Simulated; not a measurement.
Program: an electronic-structure code. Geometries: PBE0-D4/def2-TZVP. ΔE: electronic, gas phase. CCSD(T)/CBS adds triple-zeta CCSD(T) − MP2 to the extrapolated MP2 energy (def2 sets, frozen cores). Functionals use def2-TZVPP. For Se outer-core shells are correlated without core-valence functions, which leaves a few kJ/mol of doubt a bond. Scalar relativity is left out up to krypton. Each species was taken in one conformer, which may not be the lowest.

`BN([SiH3])[SiH2]F` + `COC[SeH]` → `F[SiH2]OC[SeH]` + `BN(C)[SiH3]`  (redistribution)

```
             level  ΔE (eV)
         r2SCAN-D4    -0.56
           ωB97X-V    -0.56
            r2SCAN    -0.56
              PBE0    -0.55
    MP2/def2-TZVPP    -0.59
CCSD(T)/def2-TZVPP    -0.56
SCS-MP2/def2-QZVPP    -0.59
    CCSD/CBS(def2)    -0.58
```

**Question.** What does CCSD(T)/CBS give? (An estimate is asked.)

**Answer.** Computed: -0.57 eV. The listed levels differ from it by 0.01, 0.01, 0.01, 0.02, -0.02, 0.01, -0.02, -0.01 eV.

Largest T1 diagnostic among the species: 0.012.

CCSD(T)/CBS has its own doubt, a few kJ/mol and more with outer-core shells, so smaller differences from it don't rank the levels.

Wall-clock times of runs on species here (10 to 12 atoms): PBE0-D4/def2-TZVPP single point (4 runs), 1.9 to 4.9 s each; PBE0-D4/def2-TZVP vibrational analysis (2 runs), 2.2 to 3.8 min each. They ran on 2 to 4 threads of various Arm Neoverse and Intel Xeon processors (where recorded). Some hosts were shared, and the program was a development build.
